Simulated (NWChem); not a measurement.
Everything below was run with NWChem. System: C2HCl2, charge 1, spin multiplicity 3, at the geometry of a parent with another charge or spin, in a state set for the comparison that need not be this species' ground state. Its SCF solution wasn't tested for a lower state. Level: UHF/def2-TZVP.

The NWChem input:

```
start mol
memory heap 200 mb stack 900 mb global 1100 mb
charge 1
geometry units angstroms nocenter noautoz
  Cl    -1.834698     0.142958     0.000000
  C     -0.413194     1.016152     0.000000
  C      0.890275     0.757998     0.000000
  Cl     1.569821    -0.861095     0.000000
  H      1.640428     1.563436     0.000000
  symmetry group Cs
end
basis spherical
  * library def2-tzvp
end
scf
  uhf
  nopen 2
  maxiter 100
  thresh 1e-7
  semidirect memsize 60000000 filesize 0
  # guess.movecs holds the orbitals of an unrestricted PBE0 run
  vectors input guess.movecs output mol.movecs
end
task scf energy
```

Part of the output:

```
             Northwest Computational Chemistry Package (NWChem) 7.3.0
             --------------------------------------------------------

                                NWChem Input Module
                                -------------------

 Scaling coordinates for geometry "geometry" by  1.889725989
 (inverse scale =  0.529177249)

 Turning off AUTOSYM since
 SYMMETRY directive was detected!

                             Geometry "geometry" -> ""
                             -------------------------

 Output coordinates in angstroms (scale by  1.889725989 to convert to a.u.)

  No.       Tag          Charge          X              Y              Z
 ---- ---------------- ---------- -------------- -------------- --------------
    1 Cl                  17.0000    -1.83469800     0.14295800     0.00000000
    2 C                    6.0000    -0.41319400     1.01615200     0.00000000
    3 C                    6.0000     0.89027500     0.75799800     0.00000000
    4 Cl                  17.0000     1.56982100    -0.86109500     0.00000000
    5 H                    1.0000     1.64042800     1.56343600     0.00000000

 Effective nuclear repulsion energy (a.u.)     170.0887310044

            Nuclear Dipole moment (a.u.)
            ----------------------------
        X                 Y               Z
 ---------------- ---------------- ----------------
     0.0000094486     0.0000132281     0.0000000000

      Symmetry information
      --------------------

 Group name             Cs
 Group number              2
 Group order               2
 No. of unique centers     5

      Symmetry unique atoms

     1    2    3    4    5


 Summary of "ao basis" -> "" (spherical)
 ------------------------------------------------------------------------------
       Tag                 Description            Shells   Functions and Types
 ---------------- ------------------------------  ------  ---------------------
 *                         def2-tzvp                  on all atoms

 Summary of "ao basis" -> "ao basis" (spherical)
 ------------------------------------------------------------------------------
[...]
 x =  -0.03750189 y =  -0.04472174 z =   0.00000000

 moments of inertia (a.u.)
 ------------------
         172.622803383554         181.559256663725           0.000000000000
         181.559256663725         778.916232760878           0.000000000000
           0.000000000000           0.000000000000         951.539036144432

  Mulliken analysis of the total density
  --------------------------------------

    Atom       Charge   Shell Charges
 -----------   ------   -------------------------------------------------------
    1 Cl  17    16.74   2.01  0.45  1.51  1.13  0.81  4.18  1.69  1.05  2.74  1.08  0.02  0.05  0.01
    2 C    6     5.81   0.86  1.12  0.54  0.64  0.05  1.10  1.23  0.12  0.02  0.12  0.01
    3 C    6     5.90   0.86  1.12  0.53  0.61  0.06  1.13  1.27  0.16  0.02  0.13  0.01
    4 Cl  17    16.82   2.01  0.45  1.51  1.13  0.82  4.18  1.69  1.05  2.76  1.15  0.02  0.04  0.01
    5 H    1     0.73   0.25  0.43  0.03  0.02

  Mulliken analysis of the alpha density
  --------------------------------------

    Atom       Charge   Shell Charges
 -----------   ------   -------------------------------------------------------
    1 Cl  17     8.45   1.01  0.22  0.76  0.57  0.40  2.09  0.84  0.55  1.42  0.54  0.01  0.03  0.00
    2 C    6     3.57   0.43  0.56  0.31  0.37  0.04  0.80  0.89  0.09  0.01  0.06  0.00
    3 C    6     3.11   0.43  0.56  0.27  0.31  0.03  0.63  0.71  0.08  0.01  0.08  0.01
    4 Cl  17     8.51   1.01  0.22  0.76  0.57  0.41  2.09  0.84  0.55  1.45  0.58  0.01  0.02  0.00
    5 H    1     0.36   0.12  0.21  0.01  0.01

   Mulliken analysis of the beta density
   -------------------------------------

    Atom       Charge   Shell Charges
 -----------   ------   -------------------------------------------------------
    1 Cl  17     8.30   1.01  0.22  0.76  0.56  0.41  2.09  0.85  0.50  1.32  0.54  0.01  0.02  0.00
    2 C    6     2.24   0.43  0.56  0.23  0.27  0.01  0.30  0.34  0.04  0.01  0.05  0.01
    3 C    6     2.79   0.43  0.56  0.26  0.30  0.04  0.50  0.56  0.08  0.01  0.05  0.00
    4 Cl  17     8.31   1.01  0.22  0.76  0.56  0.41  2.09  0.85  0.50  1.31  0.57  0.01  0.02  0.00
    5 H    1     0.37   0.12  0.22  0.02  0.01

   Mulliken analysis of the spin density
   -------------------------------------

    Atom       Charge   Shell Charges
 -----------   ------   -------------------------------------------------------
    1 Cl  17     0.15   0.00  0.00 -0.00  0.01 -0.01  0.01 -0.01  0.05  0.10 -0.00  0.00  0.00  0.00
    2 C    6     1.33   0.00 -0.01  0.09  0.10  0.04  0.50  0.55  0.05  0.00  0.01 -0.00
    3 C    6     0.32   0.00 -0.00  0.01  0.01 -0.01  0.12  0.15  0.00  0.01  0.03  0.00
    4 Cl  17     0.21   0.00  0.00 -0.00  0.01 -0.00  0.01 -0.01  0.05  0.14  0.01 -0.00 -0.00 -0.00
    5 H    1    -0.01  -0.00 -0.01 -0.00  0.00

       Multipole analysis of the density wrt the origin
       ------------------------------------------------

     L   x y z        total         alpha         beta         nuclear
     -   - - -        -----         -----         ----         -------
     0   0 0 0      1.000000    -24.000000    -22.000000     47.000000

     1   1 0 0      0.394207      0.498956     -0.104758      0.000009
     1   0 1 0      0.989020     -1.101890      2.090896      0.000013
     1   0 0 1      0.000000      0.000000      0.000000      0.000000

     2   2 0 0    -16.371389   -203.936484   -196.640884    384.205979
     2   1 1 0      0.991714     43.615674     40.740355    -83.364316
     2   1 0 1     -0.000000     -0.000000     -0.000000      0.000000
     2   0 2 0    -20.373324    -60.369852    -49.422045     89.418573
     2   0 1 1      0.000000      0.000000      0.000000      0.000000
     2   0 0 2    -24.961148    -13.694017    -11.267131      0.000000

 Task  times  cpu:        7.8s     wall:        7.8s

 Total times  cpu:        7.8s     wall:        7.8s
```
